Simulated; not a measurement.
Gas-phase electronic energies from the program, PBE0-D4/def2-TZVP geometries. CCSD(T)/CBS is the MP2 limit (def2-TZVPP, def2-QZVPP) plus CCSD(T) − MP2 in def2-TZVPP, frozen cores. This one scheme is used for every species. DFT in def2-TZVPP. Each species was taken in one conformer, which may not be the lowest.

`N[Si@H](F)S[Si@@H](N)O` + CH₄ → `C[SiH](N)O` + `N[SiH](F)S`  (formal exchange of groups at the Si–S bond)

CCSD(T)/CBS gives +84.5 kJ/mol.

(1) Another level gave +91.3 kJ/mol. Which?
A. HF/def2-TZVPP
B. CCSD/def2-TZVPP
C. r2SCAN-D4/def2-TZVPP
D. ωB97X-V/def2-TZVPP

Largest T1 diagnostic among the species: 0.012.

## Answers

(1) C. r2SCAN-D4 91.3, HF/def2-TZVPP 66.4, ωB97X-V 82.2, CCSD/def2-TZVPP 77.6 kJ/mol.

In def2-TZVPP, CCSD(T) changes the Hartree–Fock value by +16.5 kJ/mol (the triples alone add +5.3 kJ/mol) and MP2 changes it by +22.8 kJ/mol. The D4 term adds +14.3 kJ/mol with B3LYP and +8.1 kJ/mol with PBE0; it sums over pairs of atoms, weighted by their polarisabilities, and B3LYP, whose exchange is more repulsive, gets the larger term.

B3LYP here is the variant with VWN-RPA as its local correlation; programs differ in this.

CCSD(T)/CBS has its own doubt, a few kJ/mol and more with outer-core shells, so smaller differences from it don't rank the levels.

Wall times of runs on species here (5 to 14 atoms): PBE0-D4/def2-TZVPP single point (4 runs), 0.25 to 5.5 s each on 2 threads, plus one NVIDIA H100 GPU for one of the runs; PBE0-D4/def2-TZVP vibrational analysis (3 runs), 1.7 s to 2.5 min each on 2 threads. They ran on AMD EPYC 7R13 or Arm Neoverse V2 (where recorded). Some hosts and some GPUs were shared, so the times are rough. The program was a development build.
